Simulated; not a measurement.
Input file for C4H12GaN2, SMILES C[N](C)[Ga+][N](C)C, charge +1, CAM-B3LYP/def2-SVPD. Geometry: PBE-D3(BJ)/def2-SVP. The spin state was assumed, not searched. The isomer is the one that the SMILES or the coordinates give; other isomers of the formula were not compared. The values are those of a single conformer.

Input:
```yaml
crystal:
  periodic: [false, false, false]
  atoms:
    - {symbol: Ga, position_ang: [0.00000000, 0.00000000, -0.00000000]}
    - {symbol: N, position_ang: [0.00000000, -0.00000000, 1.76831344]}
    - {symbol: C, position_ang: [-0.87762432, 0.87762432, 2.55171871]}
    - {symbol: C, position_ang: [0.87762432, -0.87762432, 2.55171871]}
    - {symbol: H, position_ang: [-1.54641031, 0.27081641, 3.19908613]}
    - {symbol: H, position_ang: [-0.27081641, 1.54641031, 3.19908612]}
    - {symbol: H, position_ang: [-1.51015293, 1.51015292, 1.89902249]}
    - {symbol: H, position_ang: [1.54641031, -0.27081641, 3.19908612]}
    - {symbol: H, position_ang: [0.27081641, -1.54641031, 3.19908612]}
    - {symbol: H, position_ang: [1.51015293, -1.51015292, 1.89902249]}
    - {symbol: N, position_ang: [-0.00000000, 0.00000000, -1.76831344]}
    - {symbol: C, position_ang: [-0.87762431, -0.87762432, -2.55171871]}
    - {symbol: C, position_ang: [0.87762431, 0.87762431, -2.55171871]}
    - {symbol: H, position_ang: [-1.54641031, -0.27081642, -3.19908612]}
    - {symbol: H, position_ang: [-0.27081640, -1.54641032, -3.19908613]}
    - {symbol: H, position_ang: [-1.51015292, -1.51015293, -1.89902249]}
    - {symbol: H, position_ang: [1.54641031, 0.27081642, -3.19908612]}
    - {symbol: H, position_ang: [0.27081641, 1.54641032, -3.19908612]}
    - {symbol: H, position_ang: [1.51015293, 1.51015293, -1.89902249]}
basis:
  gaussian:
    orbitals: def2-SVPD
hamiltonian:
  xc: {name: CAM-B3LYP}
total_charge: 1
```

Output:

```
WARN dft: RAYON_NUM_THREADS=2 ignored (pool sized by the plan → 2); use --threads N
Functional definition: CAM-B3LYP
integrals: 0.35 GiB planned
2239 factors; their error is unknown
integrals: 0.37 GiB planned
863 factors; integrals over basis functions are off by at most 5.9e-6 eV
mean field: 3.16 GiB planned
mean field evaluation 1: about -59665.0511 eV, gradient 8.8e1 eV
mean field evaluation 2: about -59645.4485 eV, gradient 1.3e2 eV
mean field evaluation 4: about -59682.2389 eV, gradient 4.7e0 eV
mean field evaluation 8: about -59682.2841 eV, gradient 2.0e-2 eV
mean field evaluation 16: about -59682.3689 eV, gradient 7.2e-5 eV
mean field -59682.36885606 eV, -2193.2866012977 hartree, gradient 7.2e-5 eV, S^2 0.000000; 0 other end points of the search recorded, 0 dependent functions left out
reference -59682.36902042 eV, -2193.2866073378 hartree; 40, 40 occupied and 214, 214 virtual orbitals, 2239 factors
Total energy: -59682.36902042 eV, -2193.2866073378 hartree
```

Self-consistency was reached.
